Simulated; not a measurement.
Task: These are the eigenvalues of the occupied orbitals of an atom or ion with whole-number occupations (hartree). Method: scalar-relativistic Kohn-Sham, SOGGA, spin-polarised, spherical densities, finite nucleus; Fermi nuclear charge, rms radius of each element as measured or else 0.836 A^(1/3) + 0.57 fm; computed with a radial shooting solver on a logarithmic mesh with Libxc functionals.

1s up: -3424.935
1s down: -3424.933
2s up: -618.7641
2s down: -618.7636
2p up: -528.2170
2p down: -528.2160
3s up: -150.6808
3s down: -150.6800
3p up: -124.8884
3p down: -124.8874
3d up: -99.30695
3d down: -99.30609
4s up: -35.54489
4s down: -35.54350
4p up: -27.09070
4p down: -27.08920
4d up: -17.53184
4d down: -17.53014
4f up: -7.03604
4f down: -7.03413
5s up: -6.98265
5s down: -6.97873
5p up: -4.57255
5p down: -4.56836
5d up: -1.89162
5d down: -1.88005
6s up: -1.26961
6s down: -1.21444
6p up: -0.80222

Which element is it, and in what charge state? The configuration may be excited. Open shells, if any, are filled with parallel spins first.

Result: Z = 84, polonium, charge +2: Po2+ in [Hg] 6p2. The list shows which subshells hold electrons but not how many an open one holds; the 1s level, -3424.9 hartree, gives Z - s = 82.8 by -(Z - s)^2/2, which with screening and relativity narrows Z to a few neighbours, and the depths of the outer levels then fix element, charge and occupations together.

Cost: the calculation behind this took 0.49 s on one thread of Intel Xeon Platinum 8259CL. The host was shared with other jobs.
